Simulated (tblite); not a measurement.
Calculated harmonic vibrations of the isolated species, GFN2-xTB (tblite), most abundant isotopes, no scaling. The method is semi-empirical: single wavenumbers can be off by several per cent or more. Modes of hydrogen on silicon can be 10 to 20 % off. One conformer each. Thermal functions are those of the rigid rotor and harmonic oscillator, without mixing of conformers.

**Question.** Order these by their heat capacity Cp at 500 K, highest first (cal/(mol K)).
A. `O=C([C@H](F)CC)F`
B. `CC[C@]1(C(=O)O)C[C@H](C)C1`
C. `N[SiH2][C@H]1CCC=C1F`
D. `C=C1C=CC=CC=C1Cl`
E. `C/C([SiH3])=C(/Cl)CC(C)C`
F. `CC(=O)C1=PC=NN1`
G. `OC[P@@]1(C=C([SiH3])C(C)=C1)=S`

**Answer.** E (71.3), G (70.6), B (67.2), C (55.7), D (49.9), F (42.2), A (40.0).

```csv
SMILES,atoms,mass (u),symmetry number,modes under 300 cm⁻¹,ZPE (kcal/mol),S translation (cal/(mol K)),S rotation,S vibration,S,Cp
C/C([SiH3])=C(/Cl)CC(C)C,24,162.06,1,11,122.8,43.8,32.1,69.0,144.8,71.3
CC1=C[P@](=S)(CO)C=C1[SiH3],21,190.00,1,11,93.1,44.2,32.8,70.1,147.2,70.6
CC[C@]1(C(=O)O)C[C@H](C)C1,24,142.10,1,8,129.7,43.4,31.2,58.2,132.8,67.2
N[SiH2][C@H]1CCC=C1F,18,131.06,1,7,87.2,43.1,30.4,45.2,118.8,55.7
C=C1C=CC=CC=C1Cl,16,138.02,1,4,75.1,43.3,30.9,36.7,110.9,49.9
CC(=O)c1[nH]ncp1,13,128.01,1,4,56.5,43.0,30.0,34.3,107.3,42.2
CC[C@@H](F)C(=O)F,13,108.04,1,5,60.1,42.5,29.1,32.9,104.5,40.0
```

Entropies and Cp are for 500 K and 1 bar.

Cost: 6 of the runs behind this (GFN2-xTB harmonic vibrations; inputs of 13 to 24 atoms) needed 0.37 to 2.3 s of wall time each (median 1.2 s), on one thread of various Arm Neoverse and Intel Xeon processors. The hosts were shared, so the times are rough.
